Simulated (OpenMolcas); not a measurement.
Ta4+ (d1) in a complex was computed by CASSCF with the d shell active (OpenMolcas, ANO-RCC-VTZP on the metal). Its lowest spin-free states, and all those of the highest spin:

```
2S+1  Degeneracy  E (cm-1)
   2           1       0.0
   2           2      4994
   2           1     10039
   2           1     74043
```

Problem. Is the site octahedral, tetrahedral or cube-like, axial, or of lower symmetry?

Solution. The states with 2S+1 = 2 have orbital degeneracies 1, 2, 1, 1. There are pairs but no triples, so the site is axial: not cubic, but with a proper or improper axis of order three or more. The run had Ta4+ with 4 ligands (hydrogen cyanide (N-bound)) in square-planar coordination (D4h) at 1.93 Å. Ligand basis ANO-RCC-VDZP.

The least metal-like active orbital is 69 % on the metal (Löwdin) and no ligand orbital is active, so the numbers are rough. With metal d orbitals alone the field can be off either way by tens of per cent. Ligand-to-metal charge-transfer states are missing. No π* orbital is active, which lowers the field, and the bond length is a model value, so 10Dq can be off either way by tens of per cent, and charge-transfer states below the high d-d states are missing. No measured value stands beside these numbers; the geometry is a model, was not optimised and need not be the one that this ion takes.

The OpenMolcas run behind this (13 atoms in its input) took 62 s on one thread of Arm Neoverse V2. Command: `OMP_NUM_THREADS=1 MOLCAS_MEM=2457 MOLCAS_PROJECT=a pymolcas a.inp > a.log`. The host was shared, so the time is rough.
